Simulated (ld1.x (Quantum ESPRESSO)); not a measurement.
**Building the PAW potential for Tl (Z = 81) (PBE, scalar-relativistic).**

ld1.x (Quantum ESPRESSO) 7.5 was run on this input:

```
&input
   title='Tl', zed=81., rel=1, dft='PBE', iswitch=3,
   config='[Xe] 4f14 5d10 6s1 6p0',
   nld=2, rlderiv=3.15, eminld=-4.0, emaxld=5.0, deld=0.02
 /
 &inputp
   pseudotype=3, lpaw=.true., tm=.true., lloc=-1, rcloc=2.30,
   nlcc=.true., new_core_ps=.true., rcore=1.20,
   which_augfun='PSQ', rmatch_augfun_nc=.true.,
   file_pseudopw='Tl.UPF', file_wfcaegen='ae.wfc', file_wfcncgen='nc.wfc', file_beta='beta', file_chi='chi', file_wfcusgen='us.wfc'
 /
4
6S  1  0   1.00   0.00  1.85  2.00  0.0
6S  1  0   0.00   1.10  1.85  2.00  0.0
6P  2  1   0.00   0.00  2.10  2.90  0.0
6P  2  1   0.00  -0.55  2.10  2.90  0.0
 &test
   configts(1)='6s1 6p0'
 /
```

Command:

```bash
ld1.x < Tl.in > Tl.out
```

Resulting log (shortened: banner, matrices, multipoles, cross overlaps and the repeated all-electron block are left out):

```
Program LD1 v.7.5
     --------------------------- All-electron run ----------------------------

     Tl
     scalar relativistic calculation

     atomic number is 81.00
     dft =PBE   lsd =0 sic =0 latt =0  beta=0.20 tr2=1.0E-14
     Exchange-correlation= PBE
                           (   1   4   3   4   0   0   0)
     mesh =1281 r(mesh) = 100.03807 a.u. xmin = -7.00 dx = 0.01250
     1 Ry =  13.60569312 eV, c = 137.03599908

     n l     nl                  e(Ry)          e(Ha)          e(eV)
     1 0     1S 1( 2.00)     -6295.6564     -3147.8282    -85656.7686
     2 0     2S 1( 2.00)     -1121.9916      -560.9958    -15265.4739
     2 1     2P 1( 6.00)      -964.9909      -482.4955    -13129.3703
     3 0     3S 1( 2.00)      -268.8120      -134.4060     -3657.3730
     3 1     3P 1( 6.00)      -223.6361      -111.8181     -3042.7245
     4 0     4S 1( 2.00)       -61.0200       -30.5100      -830.2196
     4 1     4P 1( 6.00)       -46.2155       -23.1077      -628.7939
     3 2     3D 1(10.00)      -176.8918       -88.4459     -2406.7361
     5 0     5S 1( 2.00)       -10.9433        -5.4717      -148.8915
     5 1     5P 1( 6.00)        -6.9092        -3.4546       -94.0046
     4 2     4D 1(10.00)       -28.8788       -14.4394      -392.9165
     4 3     4F 1(14.00)        -9.6957        -4.8479      -131.9172
     5 2     5D 1(10.00)        -2.4370        -1.2185       -33.1574
     6 0     6S 1( 1.00)        -1.8648        -0.9324       -25.3726
     6 1     6P 1( 0.00)        -1.1781        -0.5890       -16.0282

     final scf error:  7.9E-15 reached in  31 iterations

     Etot =  -40489.993497 Ry,  -20244.996748 Ha, -550894.426071 eV

     Ekin =   45622.179155 Ry,   22811.089578 Ha,  620721.369187 eV
     Encl = -100892.849026 Ry,  -50446.424513 Ha,-1372717.142156 eV
     Eh   =   15536.382555 Ry,    7768.191278 Ha,  211383.253289 eV
     Exc  =    -755.706181 Ry,    -377.853091 Ha,  -10281.906391 eV

     normalization and overlap integrals

     s(1S/1S) =  1.000000  <r> =   0.0163  <r2> =    0.0004  r(max) =   0.0100
     s(2S/2S) =  1.000000  <r> =   0.0687  <r2> =    0.0056  r(max) =   0.0582
     s(2P/2P) =  1.000000  <r> =   0.0623  <r2> =    0.0048  r(max) =   0.0482
     s(3S/3S) =  1.000000  <r> =   0.1775  <r2> =    0.0361  r(max) =   0.1642
     s(3P/3P) =  1.000000  <r> =   0.1793  <r2> =    0.0373  r(max) =   0.1642
     s(4S/4S) =  1.000000  <r> =   0.3916  <r2> =    0.1730  r(max) =   0.3699
     s(4P/4P) =  1.000000  <r> =   0.4176  <r2> =    0.1981  r(max) =   0.3889
     s(3D/3D) =  1.000000  <r> =   0.1624  <r2> =    0.0309  r(max) =   0.1327
     s(5S/5S) =  1.000000  <r> =   0.8771  <r2> =    0.8624  r(max) =   0.8030
     s(5P/5P) =  1.000000  <r> =   1.0072  <r2> =    1.1452  r(max) =   0.9099
     s(4D/4D) =  1.000000  <r> =   0.4398  <r2> =    0.2232  r(max) =   0.3938
     s(4F/4F) =  1.000000  <r> =   0.4676  <r2> =    0.2629  r(max) =   0.3563
     s(5D/5D) =  1.000000  <r> =   1.3616  <r2> =    2.1588  r(max) =   1.1113
     s(6S/6S) =  1.000000  <r> =   2.2733  <r2> =    5.8049  r(max) =   1.9998
     s(6P/6P) =  1.000000  <r> =   2.9122  <r2> =    9.5478  r(max) =   2.5359

     ------------------------ End of All-electron run ------------------------

     --------------------- Generating PAW atomic setup --------------------

      Generating local potential from pseudized AE potential:
      Matching radius rcloc =   2.3000

      Local pseudo, rcloc= 2.295 Estimated cut-off energy=     4.44 Ry

      Computing core charge for nlcc:

       r > 1.21 : true rho core
      Core charge pseudized with two Bessel functions
      Integrated core pseudo-charge :  27.26
      Wfc-us  6S rcutus= 2.025  Estimated cut-off energy=    10.91 Ry
      Wfc-us  6S rcutus= 2.025  Estimated cut-off energy=    16.04 Ry
      Wfc-us  6P rcutus= 2.874  Estimated cut-off energy=     9.35 Ry
      Wfc-us  6P rcutus= 2.874  Estimated cut-off energy=    10.83 Ry

     Required augmentation: PSQ   radius:    2.900000

     Q pseudized with Bessel functions
     Expected ecutrho=      60.1060 due to l1=  0   l2=  1

     Estimated PAW energy = -756.950179 Ryd

     ------------------- End of pseudopotential generation -------------------

     Computing logarithmic derivative in   3.15605
     Computing logarithmic derivative in   3.15605
     Computing the partial wave expansion
     R is outside the sphere for l=    0 j= 0.00
     R is outside the sphere for l=    0 j= 0.00
     R is outside the sphere for l=    1 j= 0.00
     R is outside the sphere for l=    1 j= 0.00

     ---------------------- Testing the pseudopotential ----------------------

     Tl
     scalar relativistic calculation

     atomic number is 81.00   valence charge is  3.00
     dft = SLA  PW   PBX  PBC   lsd =0 sic =0 latt =0  beta=0.20 tr2=1.0E-14
     mesh =1281 r(mesh) = 100.03807 xmin = -7.00 dx = 0.01250

     n l     nl             e AE (Ry)        e PS (Ry)    De AE-PS (Ry)
     1 0     6S   1( 1.00)       -1.86485       -1.86485        0.00000
     2 1     6P   1( 0.00)       -1.17805       -1.17805        0.00000

     eps = 2.6E-17  iter =  3

     Etot =  -40489.993497 Ry,  -20244.996748 Ha, -550894.426071 eV
     Etotps =  -756.950182 Ry,    -378.475091 Ha,  -10298.831886 eV

     Ekin =       8.199036 Ry,       4.099518 Ha,     111.553563 eV
     Encl =      -9.839261 Ry,      -4.919630 Ha,    -133.869962 eV
     Ehrt =       0.396223 Ry,       0.198111 Ha,       5.390886 eV
     Ecxc =    -755.706180 Ry,    -377.853090 Ha,  -10281.906373 eV
     (Ecc =     -56.299353 Ry,     -28.149677 Ha,    -765.991721 eV)

     ---------------------- End of pseudopotential test ----------------------
```

Generation and configuration tests took about 0.79 s on one core of a shared server CPU.
